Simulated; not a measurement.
Removal energies from the thorium ion Th3+, [Rn] 5f1, by Delta-SCF beside the eigenvalue of the level emptied. Calculated with a radial shooting solver on a logarithmic mesh with Libxc functionals: scalar-relativistic Kohn-Sham, PBE, spin-polarised, spherical densities, finite nucleus; Fermi nuclear charge, rms radius of each element as measured or else 0.836 A^(1/3) + 0.57 fm. Open shells are filled with parallel spins first.

| removed from | final configuration | Delta-SCF (eV) | -eigenvalue (eV) |
|---|---|---|---|
| 5f | [Rn] | 29.431 | 22.956 |
| 6p | [Hg] 5f1 6p5 | 47.991 | 42.598 |
| 6s | [Xe] 4f14 5d10 5f1 6s1 6p6 | 70.988 | 64.765 |
| 5d | [Xe] 4f14 5d9 5f1 6s2 6p6 | 117.44 | 108.66 |

Run times: 5 timed runs behind this took 0.39 to 0.52 s of wall time each (median 0.51 s), on one thread (processor not recorded).
